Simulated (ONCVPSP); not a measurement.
**Th, ONCV: configuration errors across variants**

thorium, optimised norm-conserving Vanderbilt (ONCV), made with ONCVPSP 4.0.1 (PBE, scalar-relativistic). Core [Xe] 4f14 5d10, reference 6s2 6p6 6d2 7s2. Waves: 6s+7s: rc 2.45 bohr, ncon 4, nbas 7, qcut 4 1/bohr, 3 projectors, debl 3 Ha; 6p: rc 2.75 bohr, ncon 3, nbas 8, qcut 4.6 1/bohr, 2 projectors, debl 0.8 Ha; 6d: rc 4.00 bohr, ncon 4, nbas 9, qcut 4.5 1/bohr, 3 projectors, debl 3 Ha; f scattering state at 0.07 Ha: rc 3.30 bohr, ncon 4, nbas 7, qcut 3.3 1/bohr, 1 projector. Local part: polynomial inside 1.65 bohr (lpopt 5, dvloc0 0 Ha). Core correction: Teter function, fcfact 2.75, rcfact 1.5.

In the p channel the program set the typed energies aside and used -0.857, 0.250 Ha. In the f channel the program set the typed energies aside and used -0.140 Ha.

All-electron excitation energies from the reference (eV): (1) 6s2 6p6 6d2 7s1 6.886; (2) 6s2 6p6 6d2 7s0 19.070; (3) 6s2 6p6 6d1 7s0 37.888; (4) 6s2 6p6 6d2 7s1 7p1 3.258.

Errors AE − PS in meV (a dash: test not solved or not reliable):

| change | (1) | (2) | (3) | (4) | bound ghosts | GHOST(+) flags above zero |
| --- | --- | --- | --- | --- | --- | --- |
| base | -4.6 | -19 | -16 | -2.1 | none | s, p, d |
| p: qcut 2.8 | -4.8 | -20 | -21 | -2.3 | none | s, p, d |
| p: qcut 3.4 | -4.5 | -18 | -15 | -1.9 | none | s, p, d |
| p: qcut 3.8 | -4.5 | -18 | -15 | -1.9 | none | s, p, d |
| p: qcut 4.4 | -4.6 | -18 | -16 | -2.0 | none | s, p, d |
| p: qcut 5 | -4.7 | -19 | -17 | -2.2 | none | s, p, d |
| p: qcut 5.9 | -4.8 | -20 | -20 | -2.5 | none | s, p, d |
| p: qcut 6.4 | -4.9 | -21 | -22 | -2.7 | none | s, p, d |
| p: qcut 7 | -5.0 | -21 | -24 | -2.9 | none | s, p, d |

(1) Give the same row for: p: qcut 5.2.

Results:

(1) -4.7, -19, -18, -2.3; bound ghosts: none; GHOST(+) flags above zero: s, p, d.

Cost: 10 timed runs behind this took 5.5 to 6.7 s of wall time each (median 6.4 s), on one thread (processor not recorded).
